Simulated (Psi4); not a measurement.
Input for Psi4:
```
memory 2 GB

molecule {
0 3
  Se   -0.00000000   -0.00000000   -1.08303360
  Se    0.00000000    0.00000000    1.08303360
}

set basis aug-cc-pvdz
set reference uks

energy('pbe0')
print_variables()
```

Task: Predict the nuclear repulsion energy that Psi4 prints for this geometry.

Result: 282.4145 Eh

Task: Estimate the total energy that PBE0/aug-cc-pVDZ returns for this input.

Result: -4802.1802 Eh

The total energy belongs to the state on which the SCF converged, which isn't shown to be the lowest.
